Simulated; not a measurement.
Ds, configuration [Rn] 5f14 6d9 7p1 (a chosen configuration; the ground configuration is not known). All-electron calculation, scalar-relativistic Kohn-Sham, LDA (Slater exchange, Perdew-Wang correlation), spin-polarised, spherical densities, finite nucleus; open shells are filled with parallel spins first (spin-orbit coupling, left out, can overturn this in heavy ions); Fermi nuclear charge, rms radius 6.05 fm (estimated from 0.836 A^(1/3) + 0.57 fm). Program: a radial shooting solver on a logarithmic mesh with Libxc functionals.

Normalised radial functions P(r) = r R(r), r in bohr:

r	5f up	6d up	7p up
0.002839	0.0000	0.0003	0.0060
0.003941	0.0000	0.0008	0.0095
0.005515	0.0001	0.0019	0.0151
0.007656	0.0002	0.0042	0.0229
0.01071	0.0007	0.0096	0.0332
0.01487	0.0021	0.0205	0.0441
0.02081	0.0065	0.0424	0.0514
0.02889	0.0187	0.0795	0.0462
0.04043	0.0517	0.1339	0.0186
0.05612	0.1270	0.1847	-0.0286
0.07853	0.2789	0.1823	-0.0677
0.109	0.5024	0.0647	-0.0461
0.1526	0.7067	-0.1521	0.0442
0.2118	0.6455	-0.2622	0.0943
0.294	0.1260	-0.0604	-0.0007
0.4114	-0.7058	0.3098	-0.1295
0.5711	-1.2441	0.3334	-0.0531
0.7991	-1.1533	-0.1404	0.1608
1.109	-0.6919	-0.6499	0.1950
1.552	-0.2724	-0.8098	-0.0368
2.155	-0.0718	-0.6386	-0.3330
3.016	-0.0109	-0.3618	-0.5077
4.186	-0.0009	-0.1524	-0.4919
5.858	0.0000	-0.0426	-0.3380
8.132	0.0000	-0.0073	-0.1614
11.38	0.0000	-0.0006	-0.0466
15.8	0.0000	0.0000	-0.0076

5f up: eigenvalue -58.199 eV, 1 radial node at r = 0.310 bohr, <r> = 0.753 bohr, 90 % of the charge inside 1.14 bohr. 6d up: eigenvalue -8.317 eV, 3 radial nodes at r = 0.121, 0.310, 0.737 bohr, <r> = 1.90 bohr, 90 % of the charge inside 2.93 bohr. 7p up: eigenvalue -2.350 eV, 5 radial nodes at r = 0.0465, 0.131, 0.294, 0.622, 1.49 bohr, <r> = 4.35 bohr, 90 % of the charge inside 6.67 bohr.

Cost: the calculation behind this took 0.5 s on one thread (processor not recorded).
